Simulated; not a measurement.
Mc I, 115 electrons, occupied as [Rn] 5f14 6d10 7s2 7p3 (a chosen configuration; the ground configuration is not known).

All-electron calculation, scalar-relativistic Kohn-Sham, PBE, spin-polarised, spherical densities, point nucleus; open shells are filled with parallel spins first (spin-orbit coupling, left out, can overturn this in heavy ions); hard spherical wall at 3.5 bohr. Program: a radial shooting solver on a logarithmic mesh with Libxc functionals.

Energy parts (eV):
part                       energy
total                 -1378425.21
kinetic                1925174.63
electron-nucleus      -3768899.18
Hartree                 484972.47
exchange-correlation    -19673.13

Orbitals (lengths in bohr, moments of r in powers of bohr; <r^-3> diverges for s and p1/2; r(90%) holds 90 % of the orbital's charge):
orbital,occ.,eigenvalue (eV),<1/r>,<r^-3>,r(90%)
1s up,1,-209186.1,209.5,-,0.0177
1s down,1,-209186.1,209.5,-,0.0177
2s up,1,-43210.13,49.10,-,0.0615
2s down,1,-43210.10,49.10,-,0.0615
2p up,3,-31392.71,32.56,132900,0.0662
2p down,3,-31392.67,32.56,132900,0.0662
3s up,1,-11640.83,17.17,-,0.150
3s down,1,-11640.79,17.17,-,0.150
3p up,3,-8510.128,12.76,35430,0.170
3p down,3,-8510.089,12.76,35430,0.170
3d up,5,-6794.737,11.41,2961,0.162
3d down,5,-6794.702,11.41,2961,0.162
4s up,1,-3366.054,7.433,-,0.311
4s down,1,-3366.002,7.433,-,0.311
4p up,3,-2358.475,5.820,10410,0.357
4p down,3,-2358.421,5.820,10410,0.357
4d up,5,-1706.745,5.187,823.5,0.377
4d down,5,-1706.689,5.188,823.5,0.377
4f up,7,-1115.605,4.817,193.3,0.368
4f down,7,-1115.551,4.817,193.3,0.368
5s up,1,-892.2904,3.516,-,0.600
5s down,1,-892.1877,3.516,-,0.600
5p up,3,-555.9784,2.795,3035,0.707
5p down,3,-555.8863,2.795,3035,0.707
5d up,5,-316.1678,2.392,214.1,0.808
5d down,5,-316.0529,2.392,214.1,0.808
6s up,1,-166.6093,1.621,-,1.20
6s down,1,-166.3446,1.621,-,1.20
5f up,7,-98.5913,1.969,38.02,0.983
5f down,7,-98.4318,1.970,38.04,0.982
6p up,3,-73.4084,1.222,645.0,1.54
6p down,3,-73.1758,1.223,645.4,1.54
6d up,5,-10.4822,0.8688,28.42,2.17
6d down,5,-9.7324,0.8817,29.40,2.13
7s up,1,-8.4542,0.6663,-,2.59
7s down,1,-6.5993,0.6787,-,2.57
7p up,3,12.4080,0.5817,149.2,2.83
7p down,0,14.9667,0.5851,152.0,2.83
6f up,0,29.8730,0.5621,2.310,2.79
6f down,0,32.0565,0.5726,2.494,2.78
7d up,0,37.7863,0.6274,19.16,2.95
7d down,0,40.0468,0.6165,18.34,2.96

The highest occupied level is 7p up at 12.408 eV. Summed over all electrons, <r^2> = 71.41 bohr^2, which gives a Langevin (diamagnetic) susceptibility term of -56.6 x 10^-6 cm^3/mol. Spin moment in Bohr magnetons: 3. The density falls to 0.001 e/bohr^3 at r = 3.33 bohr. The pressure on the wall is 472 GPa.

Run time: the run behind this took 0.41 s on one thread (processor not recorded).
